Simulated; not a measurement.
An input meant for the cluster ZnF2⁺ (charge 1, doublet; atoms displaced at random, 0.15 Å in each coordinate).

```yaml
crystal:
  periodic: [false, false, false]
  atoms:
    - {symbol: Zn, position_ang: [0.281157, 0.010895, 0.419735]}
    - {symbol: F, position_ang: [-3.505134, -1.109947, -0.703668]}
    - {symbol: F, position_ang: [3.066424, 1.050381, -0.218278]}
basis:
  gaussian: {orbitals: def2-SVP}
total_charge: 1
magnetization: {spin_polarized: true, initial_magnetization: 1}
hamiltonian: {xc: {name: PBE0}, dispersion: d3bjatm}
accuracy: high
scf: {lower_state_search: off}
```

```sh
$ dft run in.yaml --threads 2 --pin off --events-out ev --progress --plain --max-ram 4352MiB
```

Shortened log:

```
Functional definition: PBE0
874 factors; integrals over basis functions are off by at most 5.3e-9 eV
mean field evaluation 1: about -53755.7609 eV, gradient 1.0e2 eV
mean field evaluation 2: about -53202.1158 eV, gradient 1.9e2 eV
mean field evaluation 4: about -53764.6924 eV, gradient 7.9e1 eV
mean field evaluation 8: about -53764.7362 eV, gradient 7.9e1 eV
mean field evaluation 16: about -53814.8616 eV, gradient 4.5e-1 eV
mean field evaluation 32: about -53814.9355 eV, gradient 2.2e-4 eV
mean field evaluation 64: about -53814.9352 eV, gradient 5.3e-3 eV
mean field evaluation 96: about -53814.9355 eV, gradient 1.3e-4 eV
mean field -53814.93552815 eV, -1977.6624035862 hartree, gradient 6.3e-8 eV, S^2 1.752683; 0 other end points of the search recorded, 0 dependent functions left out
reference -53814.93553098 eV, -1977.6624036900 hartree; 24, 23 occupied and 35, 36 virtual orbitals, 874 factors
Total energy: -53814.95390574 eV, -1977.6630789499 hartree
Checks for a lower state left out: stability, starts, cluster_reference, orbital_swaps, neighbouring_geometries, increment
```

**Question.** Something in this input is off. What?

**Answer.** The coordinates are in bohr but typed as ångström. The calculation finished and met its thresholds. The result belongs to that input, not to the species as meant. The charge 1 doublet is spin-contaminated (final ⟨S²⟩ up to 1.75, 0.75 for a pure state).

The calculation behind this (3 atoms in its input) took 32 s (wall time) on 2 threads of Arm Neoverse V2. The host was shared, and the program was a development build.
